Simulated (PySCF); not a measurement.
**One change at a time: excitation energies**

Computed with PySCF, TDDFT PBE0/def2-SVPD, vertical, gas phase, core orbitals frozen in the response. Geometries: GFN2-xTB; one conformer of each isolated species. Triplets are in the Tamm–Dancoff approximation. 'Strongest' means the level of largest summed f among the lowest 8 singlets; it needn't be the same kind of state in each.

Parent: `O=C1OCC=C1[SiH2]F`, with lowest singlet excitation energy 4.83 eV, HOMO energy -8.34 eV, lowest triplet energy 3.99 eV, HOMO–LUMO gap 6.53 eV, energy of the strongest computed level 6.11 eV, S1–T1 gap 0.84 eV. Its spectrum: 4.83 eV (f 0.000); 6.11 eV (f 0.207); 6.65 eV (f 0.100); 6.68 eV (f 0.002); 7.05 eV (f 0.004).

Question: How do these changes move the values? O inserted into a C-C bond (`O=C1OCOC=C1[SiH2]F`); CH2 inserted into a C-Si bond (`O=C1OCC=C1C[SiH2]F`); C replaced by Si (`O=C1O[SiH2]C=C1[SiH2]F`); CH2 inserted into a C-C bond (`O=C1CC([SiH2]F)=CCO1`); O inserted into a C-Si bond (`O=C1OCC=C1O[SiH2]F`); Si replaced by C (`O=C1OCC=C1CF`); F replaced by Cl (`O=C1OCC=C1[SiH2]Cl`); CH2 replaced by C=O (`O=C1C=C([SiH2]F)C(=O)O1`); CH2 inserted into a C-C bond (`O=C1OCCC=C1[SiH2]F`).

Answer: 

| change | SMILES | Δ S1 (eV) | Δ HOMO (eV) | Δ T1 (eV) | Δ gap (eV) | Δ strongest (eV) | Δ S1−T1 (eV) |
| --- | --- | --- | --- | --- | --- | --- | --- |
| O inserted into a C-C bond | O=C1OCOC=C1[SiH2]F | +0.14 | +0.28 | -0.30 | -0.27 | -0.66 | +0.44 |
| CH2 inserted into a C-Si bond | O=C1OCC=C1C[SiH2]F | +0.20 | +0.50 | -0.15 | -0.07 | -0.19 | +0.34 |
| C replaced by Si | O=C1O[SiH2]C=C1[SiH2]F | -0.37 | -0.12 | -0.21 | -0.36 | -0.03 | -0.16 |
| CH2 inserted into a C-C bond | O=C1CC([SiH2]F)=CCO1 | +0.51 | +0.61 | -0.04 | -0.12 | +0.37 | +0.55 |
| O inserted into a C-Si bond | O=C1OCC=C1O[SiH2]F | +0.63 | +0.56 | -0.35 | -0.33 | -0.48 | +0.99 |
| Si replaced by C | O=C1OCC=C1CF | +0.23 | 0.00 | +0.06 | +0.32 | +0.22 | +0.16 |
| F replaced by Cl | O=C1OCC=C1[SiH2]Cl | 0.00 | +0.04 | +0.01 | -0.01 | 0.00 | -0.01 |
| CH2 replaced by C=O | O=C1C=C([SiH2]F)C(=O)O1 | -1.16 | -0.59 | -0.74 | -1.16 | -0.13 | -0.42 |
| CH2 inserted into a C-C bond | O=C1OCCC=C1[SiH2]F | -0.15 | +0.13 | -0.25 | -0.15 | +0.13 | +0.10 |

S1 falls most with CH2 replaced by C=O (-1.16 eV), and it rises most with O inserted into a C-Si bond (+0.63 eV). S1 is simply the lowest singlet of each species and needn't be the same kind of state throughout. Over these 9 changes the shifts of S1 and of the HOMO–LUMO gap correlate with r = 0.73.

Lowest levels of each derivative:
- `O=C1OCOC=C1[SiH2]F`: 4.97 eV (f 0.000); 5.45 eV (f 0.133); 6.52 eV (f 0.083)
- `O=C1OCC=C1C[SiH2]F`: 5.03 eV (f 0.000); 5.92 eV (f 0.277); 6.60 eV (f 0.023)
- `O=C1O[SiH2]C=C1[SiH2]F`: 4.46 eV (f 0.000); 5.54 eV (f 0.000); 6.08 eV (f 0.230)
- `O=C1CC([SiH2]F)=CCO1`: 5.34 eV (f 0.016); 5.77 eV (f 0.003); 6.20 eV (f 0.030)
- `O=C1OCC=C1O[SiH2]F`: 5.46 eV (f 0.000); 5.63 eV (f 0.243); 6.88 eV (f 0.006)
- `O=C1OCC=C1CF`: 5.05 eV (f 0.000); 6.33 eV (f 0.298); 6.75 eV (f 0.006)
- `O=C1OCC=C1[SiH2]Cl`: 4.83 eV (f 0.000); 6.11 eV (f 0.200); 6.34 eV (f 0.001)
- `O=C1C=C([SiH2]F)C(=O)O1`: 3.67 eV (f 0.000); 4.44 eV (f 0.000); 5.32 eV (f 0.086)
- `O=C1OCCC=C1[SiH2]F`: 4.68 eV (f 0.002); 5.82 eV (f 0.050); 5.87 eV (f 0.010)

Time and hardware: 10 timed runs behind this (TDDFT PBE0/def2-SVPD; inputs of 12 to 16 atoms) needed 32 s to 2.1 min of wall time each (median 44 s), on one thread of various Arm Neoverse and Intel Xeon processors. The hosts were shared with other jobs, which can slow a run.
